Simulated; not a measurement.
Results of a calculation; reference values are marked as such.
All-electron atom: neutral molybdenum in [Kr] 4d5 6s1 (not the ground configuration). Level of theory: Dirac Kohn-Sham, SOGGA, spin-unpolarised, spherical densities, point nucleus; open shells fill j = l - 1/2 first (a radial shooting solver on a logarithmic mesh with Libxc functionals).

Normalised radial functions P(r) = r R(r) (large component), r in bohr:

r,4s1/2,4d3/2
0.001404,0.0466,0.0000
0.001934,0.0617,0.0000
0.002663,0.0810,0.0000
0.003668,0.1050,0.0000
0.005051,0.1336,0.0001
0.007011,0.1665,0.0002
0.009656,0.1986,0.0004
0.0133,0.2235,0.0010
0.01831,0.2290,0.0025
0.02522,0.1978,0.0057
0.03473,0.1115,0.0129
0.04782,-0.0376,0.0279
0.06586,-0.2243,0.0571
0.0907,-0.3674,0.1085
0.1249,-0.3395,0.1863
0.172,-0.0556,0.2792
0.2388,0.3841,0.3473
0.3288,0.5961,0.3174
0.4528,0.2673,0.1352
0.6236,-0.4696,-0.1831
0.8588,-1.0379,-0.5247
1.183,-1.0114,-0.7348
1.629,-0.5772,-0.7330
2.243,-0.1957,-0.5715
3.089,-0.0364,-0.3547
4.254,-0.0032,-0.1690
5.905,-0.0001,-0.0570
8.132,0.0000,-0.0131
11.2,0.0000,-0.0017
15.42,0.0000,-0.0001
21.24,0.0000,0.0000
29.25,0.0000,0.0000

4s1/2: eigenvalue -67.546 eV, 3 radial nodes at r = 0.0446, 0.180, 0.513 bohr, <r> = 1.11 bohr, 90 % of the charge inside 1.62 bohr. 4d3/2: eigenvalue -7.141 eV, 1 radial node at r = 0.525 bohr, <r> = 1.89 bohr, 90 % of the charge inside 3.08 bohr.

Run time: the calculation behind this took 0.15 s of wall time on one thread (processor not recorded).
